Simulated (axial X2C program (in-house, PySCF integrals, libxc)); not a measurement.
**Levels of NaFr⁻ by electron attachment to NaFr (EOM-EA-CCSD)**

Computed with an axial X2C code built on PySCF integrals: two-component X2C with atomic mean-field Coulomb and Gaunt terms, Gaussian nuclei, basis Fr dyall-acv3z, Na dyall-acv3z with contracted cores.

R = 4.051 Å (1.045 times 3.877 Å, the PBE0 minimum at charge 0 for the lowest determinant).

Levels of NaFr⁻ obtained by attaching an electron to NaFr:

```
  Ω  binding energy (eV)  above lowest (cm⁻¹)                  attached spinor  one-particle weight
1/2                0.366                    0  42% Fr pσ, 26% Fr sσ, 21% Na pσ                 0.94
1/2               -0.058                 3426             86% Fr pπ, 11% Na pπ                 0.98
3/2               -0.069                 3510             89% Fr pπ, 10% Na pπ                 0.99
1/2               -0.069                 3511   48% Fr sσ, 40% Fr pσ, 7% Na pσ                 0.99
1/2               -0.143                 4112             55% Fr pσ, 36% Fr sσ                 0.99
1/2               -0.245                 4929             70% Fr pπ, 28% Na pπ                 0.97
3/2               -0.267                 5108             59% Fr pπ, 40% Na pπ                 0.97
```

Question: What is the splitting of the first π pair in the table, and is it regular or inverted?

Answer: E(3/2) − E(1/2) = 3510 − 3426 = 84 cm⁻¹ at EOM-EA-CCSD: regular, Ω = 1/2 lower. Splittings at this level can be off by ten to twenty per cent.

Negative binding energies belong to unbound states, resonances or levels that the basis set holds; within some tenths of an eV of zero the sign is not settled.

This point took 31 s on 1 thread of Intel(R) Xeon(R) 6975P-C (Granite Rapids), with other jobs on the host.

Reference electrons by ω block (each with its −ω partner): 1/2: 29, 3/2: 14, 5/2: 5, 7/2: 1. 18 electrons of NaFr correlated (inner shells frozen), 84 natural virtual spinors (a truncated set); levels can be off by some tenths of an eV. Roots sought by Ω: (1/2: 5, 3/2: 4, 5/2: 2, 7/2: 1); rows need 60 % one-particle weight and stop where some Ω has no more roots. Missing are any skipped roots, higher Ω and states of a further excitation; these come out far too high here and may in truth be low or lowest. T1 of the reference 0.013 (Lee–Taylor). Number of frozen shells: Fr 5 s, 4 p, 3 d, 1 f; Na 1 s.
